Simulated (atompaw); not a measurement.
**PBE PAW (atompaw) dataset for Pm (Z = 61), scalar-relativistic all-electron reference.**

atompaw 4.2.0.5 input, output lines left out:

```
Pm 61
GGA-PBE scalarrelativistic loggrid 2001 logderivrange -3 5 201
6 6 5 4 0 0
6 0 1
6 1 0
5 2 0
4 3 5
0 0 0
c
c
c
c
c
v
c
c
c
c
v
c
c
v
v
3
3.00 2.25 2.30 2.70
y
-0.25
n
y
0.05
n
y
1.3
n
y
2.95
n
modrrkj vanderbiltortho besselshape
4 0 troulliermartins
3.00
3.00
3.00
3.00
2.90
3.00
1.25
1.25
```

All-electron outer shells of the reference configuration (PBE, scalar-relativistic, ld1.x):

| shell | level (eV) | outermost node (bohr) | outermost maximum (bohr) |
| --- | --- | --- | --- |
| 5s | -47.94 | 0.70 | 1.29 |
| 5p | -28.72 | 0.75 | 1.46 |
| 6s | -8.31 | 1.73 | 3.50 |
| 4f | -8.15 | – | 0.64 |
| 5d | -7.27 | 0.86 | 2.12 |
| 6p | -5.27 | 2.06 | 4.43 |

Task: Does this generation succeed?

Result: No. atompaw 4.2.0.5 stopped with "atompaw: The overlap operator has at least one negative eigenvalue!": the overlap operator built from these waves and projectors is not positive definite.

Time and hardware: the atompaw run behind this lasted 16 s of wall time on one thread (processor not recorded).
